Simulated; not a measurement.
Values are calculated unless marked as measured or tabulated.
Pu29+, configuration [Kr] 4d10 4f14 5s2 5p3 (the NIST ground configuration).

Level of theory: Dirac Kohn-Sham, PBEsol, spin-unpolarised, spherical densities, finite nucleus; open shells fill j = l - 1/2 first; Fermi nuclear charge, rms radius 5.8948 fm (a radial shooting solver on a logarithmic mesh with Libxc functionals).

Energy parts (eV):
total: -797431.76
kinetic: 988641.60
electron-nucleus: -2015238.09
Hartree: 241655.44
exchange-correlation: -12490.71

Orbitals (lengths in bohr, moments of r in powers of bohr; <r^-3> diverges for s and p1/2):
1s1/2: occ. 2; eigenvalue (eV) -122655.0; <r^2> 0.0002467; <1/r> 127.2; <r> 0.01323
2s1/2: occ. 2; eigenvalue (eV) -23758.49; <r^2> 0.003618; <1/r> 32.34; <r> 0.05470
2p1/2: occ. 2; eigenvalue (eV) -22986.38; <r^2> 0.002477; <1/r> 32.34; <r> 0.04412
2p3/2: occ. 4; eigenvalue (eV) -18725.53; <r^-3> 38230; <r^2> 0.003637; <1/r> 23.37; <r> 0.05462
3s1/2: occ. 2; eigenvalue (eV) -6628.205; <r^2> 0.02337; <1/r> 11.76; <r> 0.1424
3p1/2: occ. 2; eigenvalue (eV) -6270.861; <r^2> 0.02091; <1/r> 11.68; <r> 0.1335
3p3/2: occ. 4; eigenvalue (eV) -5280.935; <r^-3> 9600; <r^2> 0.02697; <1/r> 9.301; <r> 0.1523
3d3/2: occ. 4; eigenvalue (eV) -4709.705; <r^-3> 1715; <r^2> 0.02015; <1/r> 9.207; <r> 0.1311
3d5/2: occ. 6; eigenvalue (eV) -4510.718; <r^-3> 1303; <r^2> 0.02176; <1/r> 8.738; <r> 0.1366
4s1/2: occ. 2; eigenvalue (eV) -2275.819; <r^2> 0.1067; <1/r> 5.079; <r> 0.3072
4p1/2: occ. 2; eigenvalue (eV) -2112.141; <r^2> 0.1057; <1/r> 4.977; <r> 0.3046
4p3/2: occ. 4; eigenvalue (eV) -1846.573; <r^-3> 2617; <r^2> 0.1315; <1/r> 4.164; <r> 0.3404
4d3/2: occ. 4; eigenvalue (eV) -1584.343; <r^-3> 443.7; <r^2> 0.1288; <1/r> 3.997; <r> 0.3346
4d5/2: occ. 6; eigenvalue (eV) -1535.120; <r^-3> 328.6; <r^2> 0.1366; <1/r> 3.834; <r> 0.3450
4f5/2: occ. 6; eigenvalue (eV) -1190.566; <r^-3> 83.77; <r^2> 0.1245; <1/r> 3.598; <r> 0.3278
4f7/2: occ. 8; eigenvalue (eV) -1177.135; <r^-3> 78.32; <r^2> 0.1280; <1/r> 3.538; <r> 0.3326
5s1/2: occ. 2; eigenvalue (eV) -1046.154; <r^2> 0.3970; <1/r> 2.457; <r> 0.5969
5p1/2: occ. 2; eigenvalue (eV) -976.3105; <r^2> 0.4149; <1/r> 2.376; <r> 0.6092
5p3/2: occ. 1; eigenvalue (eV) -894.6277; <r^-3> 832.0; <r^2> 0.4908; <1/r> 2.099; <r> 0.6629
5d3/2: occ. 0; eigenvalue (eV) -784.9144; <r^-3> 135.9; <r^2> 0.5361; <1/r> 1.970; <r> 0.6906
5d5/2: occ. 0; eigenvalue (eV) -769.8493; <r^-3> 101.9; <r^2> 0.5584; <1/r> 1.917; <r> 0.7049
5f5/2: occ. 0; eigenvalue (eV) -635.9297; <r^-3> 24.34; <r^2> 0.6352; <1/r> 1.735; <r> 0.7482
5f7/2: occ. 0; eigenvalue (eV) -632.0005; <r^-3> 22.95; <r^2> 0.6449; <1/r> 1.719; <r> 0.7540
6s1/2: occ. 0; eigenvalue (eV) -607.5792; <r^2> 1.107; <1/r> 1.449; <r> 0.9979
6p1/2: occ. 0; eigenvalue (eV) -574.0102; <r^2> 1.170; <1/r> 1.406; <r> 1.025
6p3/2: occ. 0; eigenvalue (eV) -537.6653; <r^-3> 377.6; <r^2> 1.331; <1/r> 1.282; <r> 1.093

The highest occupied level is 5p3/2 at -894.63 eV. The density falls to 0.001 e/bohr^3 at r = 1.40 bohr. For comparison, the ionisation energy in NIST's Atomic Spectra Database is 930 eV (theoretical). In exact Kohn-Sham theory the highest level is minus the ionisation energy; the functional's error, spin-orbit coupling or QED terms that a run lacks, the filling of open shells and the uncertainty of a tabulated value can all part the two. The electron density at the nucleus is 7.237e+06 e/bohr^3. Summed over all electrons, <r^2> = 6.606 bohr^2, which gives a Langevin (diamagnetic) susceptibility term of -5.23 x 10^-6 cm^3/mol.

Beside tabulated values, note that spin-unpolarised runs miss the spin-polarisation part of the exchange energy of open shells.

The calculation behind this took 0.16 s on one thread (processor not recorded).
